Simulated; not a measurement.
Reactions of `[Cl][Al]1[CH2][AlH]1`.

Computed with an electronic-structure code on PBE0-D4/def2-TZVP structures; ΔE is electronic, products minus reactants. CCSD(T)/CBS adds triple-zeta CCSD(T) − MP2 to the extrapolated MP2 energy (def2 sets, frozen cores). This one scheme is used for every species, atoms too. DFT in def2-TZVPP. Open shells (•) are unrestricted, without spin–orbit coupling. Spin–orbit coupling would lower the free atoms: a little for Al, C, Cl. def2 core potentials past Kr. Bonds to I, K are less sure, by a few kJ/mol each and by 10 to 20 or more in all where they break to atoms, as the def2 sets lack core-valence functions. Scalar relativity is left out up to krypton.

```tsv
reaction	CCSD(T)/CBS(def2) (kJ/mol)
`[Cl][Al]1[CH2][AlH]1` + `[K][I]` → `[I][Al]1[CH2][AlH]1` + `[Cl][K]`	34
`[Cl][Al]1[CH2][AlH]1` → 2 Al• + C• + Cl• + 3 H•	2100
`[Cl][Al]1[CH2][AlH]1` + HI → `[I][Al]1[CH2][AlH]1` + HCl	1
`[Cl][Al]1[CH2][AlH]1` + H₂ → `[CH2]1[AlH][AlH]1` + HCl	?
```

Problem. Fill in the missing values. (An estimate is asked.)

Solution. The program gave: `[Cl][Al]1[CH2][AlH]1` + H₂ → `[CH2]1[AlH][AlH]1` + HCl: +155.4 kJ/mol.

Largest T1 diagnostic: 0.018, for Al•.

Wall-clock times of runs on species here (2 to 7 atoms): PBE0-D4/def2-TZVPP single point (8 runs), 0.05 to 4.4 s each; PBE0-D4/def2-TZVP vibrational analysis (8 runs), 0.15 s to 2.8 min each. They ran on 2 threads of various AMD EPYC and Arm Neoverse processors (where recorded). Some hosts were shared, and the program was a development build.
